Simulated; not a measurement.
Computed with an electronic-structure code on PBE0-D4/def2-TZVP structures; ΔE is electronic, products minus reactants. CBS: MP2 limit from def2 TZ/QZ plus the TZ coupled-cluster correction, frozen cores. DFT in def2-TZVPP. For Ga outer-core shells are correlated without core-valence functions, which leaves a few kJ/mol of doubt a bond. Scalar relativity is left out up to krypton. Each species was taken in one conformer, which may not be the lowest.

Reaction (ligand exchange at the Si–C bond): `[SiH3][CH2][GaH][Cl]` + `CC1N[SiH2]1` → `CC1[SiH2]N1[SiH3]` + `[CH3][GaH][Cl]`

| level | ΔE (eV) |
| --- | --- |
| ωB97M-V | -0.63 |
| r2SCAN | -0.60 |
| PBE0 | -0.57 |
| CCSD(T)/def2-TZVPP | -0.62 |
| HF/def2-QZVPP | -0.79 |
| SCS-MP2/def2-QZVPP | -0.68 |
| MP2/CBS(def2) | -0.65 |
| CCSD/CBS(def2) | -0.63 |

What does CCSD(T)/CBS give? (Best estimate.)

Computed: -0.61 eV. The listed levels differ from it by -0.02, 0.01, 0.04, -0.01, -0.18, -0.07, -0.04, -0.02 eV.

Largest T1 diagnostic among the species: 0.012.

From PBE to PBE0 (25 % exact exchange), in def2-TZVPP and without D4, ΔE moves by −0.04 eV. In def2-TZVPP, CCSD(T) changes the Hartree–Fock value by +0.16 eV (the triples alone add +0.02 eV) and MP2 changes it by +0.12 eV.

CCSD(T)/CBS has its own doubt, a few kJ/mol and more with outer-core shells, so smaller differences from it don't rank the levels.

Wall-clock times of runs on species here (7 to 14 atoms): PBE0-D4/def2-TZVPP single point (4 runs), 2.5 to 4.2 s each; wB97M-V/def2-TZVPP single point (4 runs), 11 to 17 s each; PBE0-D4/def2-TZVP relaxation (4 runs), 18 to 70 s each; CCSD(T)/def2-TZVPP single point (4 runs), 43 s to 11 min each. They ran on 2 to 4 threads of various Arm Neoverse and Intel Xeon processors (where recorded). Some hosts were shared, and the program was a development build.
